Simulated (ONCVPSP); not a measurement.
**Pseudopotential generation for Br: ONCV, PBE, fully relativistic.**

```json
{
 "Element": "Br (Z = 35)",
 "Generator": "ONCVPSP 4.0.1",
 "Type": "optimised norm-conserving Vanderbilt (ONCV)",
 "Functional": "PBE",
 "Relativity": "fully relativistic",
 "Frozen core": "[Ne] 3s2",
 "Valence charge": "23",
 "Reference configuration": "3p6 3d10 4s2 4p5",
 "Partial waves": "4s: rc 1.15 bohr, ncon 4, nbas 7, qcut 4.4 1/bohr, 2 projectors, debl 4 Ha; 3p+4p: rc 1.00 bohr, ncon 3, nbas 6, qcut 14 1/bohr, 3 projectors, debl 1.4 Ha; 3d: rc 0.70 bohr, ncon 3, nbas 8, qcut 26.8 1/bohr, 3 projectors, debl 2.1 Ha",
 "Local potential": "polynomial inside 0.45 bohr (lpopt 2, dvloc0 4 Ha)",
 "Core correction": "Teter function, fcfact 3.25, rcfact 1.3"
}
```

Open shells are filled in proportion to 2j + 1.

Problem. Does this generation succeed?

Solution. No. ONCVPSP 4.0.1 stopped with "optimize: ERROR ps0norm > uunorm, code will stop": the continuity conditions at rc already need more norm inside rc than the all-electron wave has, so norm conservation cannot be met. It happened in the s channel.

The ONCVPSP run behind this lasted 0.29 s of wall time on one thread (processor not recorded).
